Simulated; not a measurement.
Charge is removed step by step from the 3s1/2 level of Pu82+, starting from [Ne] 3s2. Method: Dirac Kohn-Sham, BLYP, spin-unpolarised, spherical densities, point nucleus; computed with a radial shooting solver on a logarithmic mesh with Libxc functionals.

| removed (e) | E - E(0) (eV) | eigenvalue (eV) | E minus straight line (eV) |
|---|---|---|---|
| 0 | 0.000 | -12635.8 | 0.000 |
| 0.125 | 1580.8 | -12657.2 | -9.291 |
| 0.25 | 3164.3 | -12678.5 | -15.916 |
| 0.375 | 4750.4 | -12699.8 | -19.879 |
| 0.5 | 6339.2 | -12721.0 | -21.186 |
| 0.625 | 7930.7 | -12742.2 | -19.844 |
| 0.75 | 9524.8 | -12763.3 | -15.860 |
| 0.875 | 11121.5 | -12784.3 | -9.242 |
| 1 | 12720.9 | -12805.3 | 0.000 |

Removing the whole electron costs 12720.9 eV by Delta-SCF, against 12635.8 eV from minus the eigenvalue at the starting occupation. Slater's transition state (half an electron removed) gives 12721.0 eV. Integrating minus the eigenvalue over the occupation (Janak's theorem) gives 12720.9 eV. The mean slope of the eigenvalue, de/dn, is 169 eV per electron. Ionisation energy of Pu82+ in the NIST Atomic Spectra Database: 12660 eV (theoretical).

Beside tabulated values, note that spin-unpolarised runs miss the spin-polarisation part of the exchange energy of open shells.

Run times: 9 timed runs behind this took 0.05 s of wall time each, on one thread (processor not recorded).
